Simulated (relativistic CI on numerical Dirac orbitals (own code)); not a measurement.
Cn: q coefficients and field-shift factors

Method of calculation: Dirac-Coulomb-Breit CI, orbitals from a KLI potential per configuration, valence Slater integrals scaled by 0.85, P86 correlation energy added to each configuration, derivatives by finite differences, QED left out (own radial code, finite nucleus).

CI space (outside the closed core [Rn] 5f14): 6d¹⁰7s², 6d¹⁰7s7p, 6d¹⁰7s7d, 6d⁹7s²7p, 6d⁹7s²8s, 6d¹⁰7s8s, 6d¹⁰7p², 6d⁹7p³, 6d⁹7p²8s. Double excitations out of closed p, d and f shells are left out; levels of such configurations are missing from the list, as are those of other unlisted configurations, and high levels can miss mixing partners.

With x = (α/α₀)² − 1 an excitation energy changes as ω = ω₀ + qx; K = 2q/ω₀ is the relative enhancement. Terms are leading LS components, so labels can repeat. The field-shift factor is F = δν/δ⟨r²⟩ for the transition from the lowest level.

Lowest level 6d¹⁰7s² ¹S0.

| Level | ω₀ (cm⁻¹) | q (cm⁻¹) | F (GHz/fm²) |
| --- | --- | --- | --- |
| 6d⁹7s²7p ³P°2 | 33373.7 | -95530 | 270 |
| 6d⁹7s²7p ³F°3 | 35916.1 | -95720 | 282 |
| 6d¹⁰7s7p ³P°0 | 44335.0 | 52730 | -763 |
| 6d¹⁰7s7p ³P°1 | 47391.0 | 28270 | -548 |
| 6d⁹7s²7p ³F°4 | 54845.6 | -46010 | 197 |
| 6d⁹7s²7p ³F°2 | 54895.9 | -57900 | 227 |
| 6d⁹7s²7p ¹P°1 | 56892.2 | -34230 | 98 |
| 6d⁹7s²7p ¹D°2 | 57562.0 | -70730 | 289 |
| 6d⁹7s²7p ³D°3 | 57801.5 | -45920 | 203 |
| 6d⁹7s²7p ¹P°1 | 64872.0 | -7620 | -115 |
| 6d¹⁰7s7p ³P°2 | 67650.6 | 105100 | -844 |
| 6d⁹7s²8s ³D3 | 69074.5 | -58310 | 343 |
| 6d⁹7s²8s ¹D2 | 69292.7 | -58250 | 343 |
| 6d⁹7s²7p ³P°0 | 77242.2 | -28400 | 231 |
| 6d¹⁰7s8s ³S1 | 78661.3 | 102200 | -780 |
| 6d⁹7s²7p ³D°1 | 78841.1 | 8968 | -69.2 |
| 6d⁹7s²7p ³F°3 | 78951.9 | -31160 | 260 |
| 6d¹⁰7s8s ¹S0 | 80008.0 | 102100 | -778 |
| 6d⁹7s²7p ³D°2 | 80542.6 | -30830 | 258 |
| 6d¹⁰7s7p ¹P°1 | 80641.4 | 25140 | -201 |
| 6d¹⁰7s7d ³D1 | 90041.3 | 100600 | -786 |
| 6d¹⁰7s7d ³D2 | 90088.3 | 102800 | -795 |
| 6d¹⁰7s7d ¹D2 | 90129.4 | 109500 | -824 |

Correlation outside the listed configurations is missing or only estimated: errors of thousands of cm⁻¹ between configurations and terms are usual at this charge. Rates and lifetimes follow the computed energies and can be off by large factors. The fine structure of a lone outer electron comes out too small, for d and f at times inverted, and misplaced configurations move strength between like terms.

**Question.** Which transition from the lowest level has the largest |K|?

**Answer.** 6d⁹7s²7p ³P°2 at 33373.7 cm⁻¹, K = -5.72.
